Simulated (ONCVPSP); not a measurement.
What one change does to a pseudopotential (Fm (Z = 100), ONCV)

fermium (Fm), optimised norm-conserving Vanderbilt (ONCV), made with ONCVPSP 4.0.1 (PBEsol, scalar-relativistic). Core [Xe] 4f14 5d10 5f11, reference 6s2 6p6 6d1 7s1.75 7p0.25. Waves: 6s+7s: rc 2.25 bohr, ncon 4, nbas 8, qcut 6.3 1/bohr, 2 projectors; 6p+7p: rc 2.55 bohr, ncon 4, nbas 8, qcut 5 1/bohr, 2 projectors; 6d: rc 3.05 bohr, ncon 3, nbas 8, qcut 5 1/bohr, 2 projectors, debl 3 Ha. Local part: polynomial inside 1.60 bohr (lpopt 3, dvloc0 6 Ha). Core correction: Teter function fitted to the true core (icmod 2), fcfact 0.15.

Change: core correction Teter function, fcfact 4.75, rcfact 1.65.

Cutoffs: the cutoffs (Ha) at which the residual kinetic energy of the hardest occupied pseudo-wave falls to 1 and 0.1 mHa per electron; they do not see the model core or the augmentation charge, which bear on the density cutoff. Errors are all-electron minus pseudo energies relative to the spin-unpolarised reference configuration.

Question: What does the change do?

Answer: The potential gets neither clearly harder nor softer (12 Ha and 15 Ha → 12 Ha and 15 Ha); of the 4 tests that both files solve, the error grows in 2 and shrinks in 0 by more than 15 % and 0.3 meV (median size 19.5 → 52.0 meV); neither file shows a bound ghost. A model core, the more so a compact one, raises the density cutoff, which this test does not measure.

```tsv
quantity	base	changed
cutoff, loose	12 Ha	12 Ha
cutoff, tight	15 Ha	15 Ha
bound ghosts	none	none
GHOST(+) flags under 300 eV	none	none
error for 6s2 6p6 6d1 7s2 7p0, meV [ΔE -0.97 eV]	+0.4	+0.3
error for 6s2 6p6 6d1 7s1 7p0, meV [ΔE 6.67 eV]	-4.4	-8.4
error for 6s2 6p6 6d1 7s0 7p0, meV [ΔE 20.23 eV]	-35	-96
error for 6s2 6p5 6d1 7s2 7p0, meV [ΔE 32.15 eV]	-354	-405
s: phases at 2.29 bohr within 0.05 rad from the reference energy up to (Ha; the scan ends near 5)	4.4	4.4
p: phases at 2.58 bohr within 0.05 rad from the reference energy up to (Ha; the scan ends near 5)	3.6	3.6
d: phases at 3.09 bohr within 0.05 rad from the reference energy up to (Ha; the scan ends near 5)	4.3	4.3
rms error of d²Exc/dni dnj with the model core, mHa	6.14	1.11
```

Timing: of two timed runs behind this, the shorter needed 8.1 s of wall time and the longer 8.2 s, on one thread (processor not recorded).
